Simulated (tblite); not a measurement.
Species: C₇H₇O (doublet state).
Atom-mapped SMILES: `[CH2:1][C:2](=[O:3])[C:4]#[C:5][C:6](=[CH2:7])[CH3:8]` (hydrogens: H9, H10 on C1; H11, H12 on C7; H13, H14, H15 on C8)
Bond orders are those of one Lewis drawing.

Computed with GFN2-xTB (tblite), gas phase: L-BFGS steps from a force-field or distance-geometry start until the largest atomic force falls under 0.01 eV/Å.

Step 0: E = -610.5935 eV
```
atom  x, y, z in Å  |  force x, y, z in eV/Å
C1      3.2014   -0.3897    1.4747   -1.661  -0.325  -0.600
C2      1.9877   -1.1832    1.2076    1.327   0.013   0.573
O3      1.9551   -2.3639    1.5688   -0.207   0.061  -0.114
C4      0.8619   -0.5813    0.5410    2.076  -0.529   1.044
C5     -0.0788   -0.0908    0.0008   -2.242   0.974  -1.295
C6     -1.2054    0.4931   -0.6689    0.591   0.648   0.114
C7     -1.1399    1.7827   -1.0482   -0.062  -0.435   0.140
C8     -2.4077   -0.3503   -0.9110   -0.583  -0.329   0.143
H9      4.0264   -0.8678    1.9786   -0.175   0.123  -0.115
H10     3.2245    0.6452    1.1710    0.180  -0.110   0.106
H11    -0.2634    2.3872   -0.8635   -0.133  -0.081  -0.041
H12    -1.9770    2.2567   -1.5470    0.216  -0.084   0.098
H13    -2.8279   -0.7223    0.0415    0.289   0.083  -0.398
H14    -3.2028    0.2003   -1.4293    0.307   0.039   0.177
H15    -2.1587   -1.2081   -1.5379    0.076  -0.048   0.166
```

**Question.** Estimate the geometry and energy of step 1. (The exact step hangs on the optimiser's Hessian estimate; all steps are aligned on step 0, rigid shifts and turns removed.)

**Answer.** E = -610.5471 eV, largest force 5.252 eV/Å
```
atom  x, y, z in Å  |  force x, y, z in eV/Å
C1      3.1776   -0.3943    1.4661   -0.171  -0.039  -0.054
C2      2.0067   -1.1830    1.2158    0.533  -0.102   0.267
O3      1.9522   -2.3630    1.5672   -0.049  -0.492   0.130
C4      0.8916   -0.5888    0.5559   -3.600   2.426  -2.232
C5     -0.1108   -0.0768   -0.0177    4.118  -2.242   2.367
C6     -1.1969    0.5024   -0.6673   -0.776  -0.217  -0.197
C7     -1.1408    1.7765   -1.0462    0.010   0.648  -0.175
C8     -2.4160   -0.3550   -0.9090    0.029   0.026  -0.031
H9      4.0239   -0.8661    1.9769   -0.521   0.294  -0.316
H10     3.2270    0.6437    1.1725    0.056  -0.148   0.064
H11    -0.2653    2.3860   -0.8641   -0.140  -0.089  -0.044
H12    -1.9739    2.2555   -1.5456    0.169  -0.088   0.083
H13    -2.8238   -0.7211    0.0359    0.140  -0.020  -0.098
H14    -3.1984    0.2009   -1.4267    0.135   0.093   0.091
H15    -2.1577   -1.2088   -1.5355    0.065  -0.052   0.143
```

The energy changes by +0.0464 eV. The first-order estimate −F·Δx gives -0.2972 eV and the mean of the old and new forces, exact on a quadratic surface, +0.0295 eV. The step makes an angle of 0° with the force vector and moves no atom by more than 0.040 Å. The energy falls at the start of this step and ends higher, so the step passed the lowest point of its straight line.

The cost below is that of the whole relaxation. The run took 0.21 s on an Arm Neoverse V1 with one thread, shared host with 64 logical CPUs at a one-minute load of 16.
